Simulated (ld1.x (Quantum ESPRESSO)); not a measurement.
## Co (Z = 27): excitation energies, all-electron against PAW

* Element: cobalt
* Generator: ld1.x (Quantum ESPRESSO) 7.5
* Type: PAW
* Functional: PBE
* Relativity: scalar-relativistic
* Frozen core: [Ar]
* Valence charge: 9
* Reference configuration: 3d7 4s1 4p1
* Partial waves: 4s (bound): rcut 1.90, rcutus 2.35 bohr; 4s channel at 2.6 Ry: rcut 1.90, rcutus 2.35 bohr; 4p (bound): rcut 3.00, rcutus 3.60 bohr; 4p channel at 1.2 Ry: rcut 3.00, rcutus 3.60 bohr; 3d (bound): rcut 0.90, rcutus 1.15 bohr; 3d channel at -0.4 Ry: rcut 0.90, rcutus 1.15 bohr
* Local potential: all-electron potential smoothed inside 0.85 bohr (lloc = -1)
* Core correction: Bessel-smoothed model core, default radius (core density twice the valence density)
* Augmentation charge: BESSEL, radius 0.90 bohr

Energies are relative to the spin-unpolarised reference configuration 3d7 4s1 4p1; without spin polarisation the order of configurations can differ from experiment.

Its overlap operator is not positive definite in a basis up to 400 Ry (lowest eigenvalue s -0.10, p -0.23), so the file is unfit for use: the generalised eigenproblem breaks down once the basis is large enough, and its test numbers describe a broken file.

```json
{"valence configuration": "3d7 4s2 4p0", "charge": "0", "ΔE all-electron (eV)": "-4.351", "error AE − PS (meV)": "+15"}
{"valence configuration": "3d7 4s1 4p0", "charge": "+1", "ΔE all-electron (eV)": "4.679", "error AE − PS (meV)": "+52"}
{"valence configuration": "3d7 4s0 4p0", "charge": "+2", "ΔE all-electron (eV)": "21.465", "error AE − PS (meV)": "+147"}
{"valence configuration": "3d6 4s0 4p0", "charge": "+3", "ΔE all-electron (eV)": "57.335", "error AE − PS (meV)": "-241"}
{"valence configuration": "3d7 4s0 4p1", "charge": "+1", "ΔE all-electron (eV)": "10.048", "error AE − PS (meV)": "-2.2"}
{"valence configuration": "3d6 4s2 4p0", "charge": "+1", "ΔE all-electron (eV)": "10.831", "error AE − PS (meV)": "-177"}
{"valence configuration": "3d5 4s0 4p0", "charge": "+4", "ΔE all-electron (eV)": "112.687", "error AE − PS (meV)": "-1522"}
```

The ghost test of this file was not conclusive.

Run time: the calculation behind this needed 2.1 s on one thread (processor not recorded).
